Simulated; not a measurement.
A nucleus of charge 104.4 with 104 electrons, 104 electrons, occupied as [Rn] 5f14 6d2 7s2. Calculated with a radial shooting solver on a logarithmic mesh with Libxc functionals: scalar-relativistic Kohn-Sham, PBE, spin-polarised, spherical densities, point nucleus; open shells are filled with parallel spins first (spin-orbit coupling, left out, can overturn this in heavy ions).

Normalised radial functions P(r) = r R(r), r in bohr:

r	5f up
0.001702	0.0000
0.002343	0.0000
0.003201	0.0000
0.004409	0.0000
0.006023	0.0001
0.008294	0.0002
0.01142	0.0005
0.0156	0.0016
0.02149	0.0047
0.02936	0.0131
0.04043	0.0351
0.05523	0.0845
0.07606	0.1862
0.1039	0.3477
0.1431	0.5381
0.1971	0.6153
0.2692	0.3975
0.3708	-0.1725
0.5065	-0.8087
0.6975	-1.1321
0.9529	-1.0052
1.312	-0.6503
1.793	-0.3281
2.469	-0.1245
3.4	-0.0344
4.645	-0.0064
6.397	-0.0006
8.739	0.0000

5f up: eigenvalue -22.928 eV, 1 radial node at r = 0.341 bohr, <r> = 0.926 bohr, 90 % of the charge inside 1.45 bohr.

Run time: the calculation behind this took 0.45 s on one thread (processor not recorded).
